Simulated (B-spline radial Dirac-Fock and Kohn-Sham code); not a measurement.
Method: Dirac-Fock densities. Computed with a radial B-spline solver.

Q: This computed X-ray form factor belongs to an atom or ion in its tabulated ground configuration. Which?

```tsv
sin θ/λ (Å⁻¹)	f₀
0.14	39.161
0.21	38.157
0.25	37.434
0.31	36.181
0.46	32.449
0.56	29.772
0.68	26.667
4.1	4.510
5.01	3.646
```

A: Pm²¹⁺, with 40 electrons in [Kr] 4d4. f₀ tends to the number of electrons as s goes to zero, which the first rows give only roughly, and the rate of fall reflects the nuclear charge, 61.

Q: This computed X-ray form factor belongs to an atom or ion in its tabulated ground configuration. Which?

```tsv
sin θ/λ (Å⁻¹)	f₀
0.05	22.996
0.1	22.984
0.15	22.965
0.35	22.811
0.6	22.450
0.8	22.036
1.6	19.478
3	13.617
3.5	11.738
```

A: Bh⁸⁴⁺, with 23 electrons in [Ar] 3d5. f₀ tends to the number of electrons as s goes to zero, which the first rows give only roughly, and the rate of fall reflects the nuclear charge, 107.

Q: This computed X-ray form factor belongs to an atom or ion in its tabulated ground configuration. Which?

| sin θ/λ (Å⁻¹) | f₀ |
| --- | --- |
| 0.11 | 57.572 |
| 0.27 | 55.490 |
| 0.53 | 49.171 |
| 0.83 | 39.686 |
| 2.03 | 16.577 |
| 2.53 | 13.790 |
| 3.17 | 11.106 |
| 4.97 | 6.009 |
| 6.22 | 4.754 |

A: Ac³¹⁺, with 58 electrons in [Kr] 4d10 4f12. f₀ tends to the number of electrons as s goes to zero, which the first rows give only roughly, and the rate of fall reflects the nuclear charge, 89.

Q: This computed X-ray form factor belongs to an atom or ion in its tabulated ground configuration. Which?

| sin θ/λ (Å⁻¹) | f₀ |
| --- | --- |
| 0.18 | 4.998 |
| 0.23 | 4.997 |
| 0.29 | 4.995 |
| 0.56 | 4.983 |
| 0.69 | 4.974 |
| 1.08 | 4.938 |
| 1.35 | 4.903 |
| 3.25 | 4.481 |
| 6.31 | 3.460 |

A: Db¹⁰⁰⁺, with 5 electrons in [He] 2s2 2p1. f₀ tends to the number of electrons as s goes to zero, which the first rows give only roughly, and the rate of fall reflects the nuclear charge, 105.
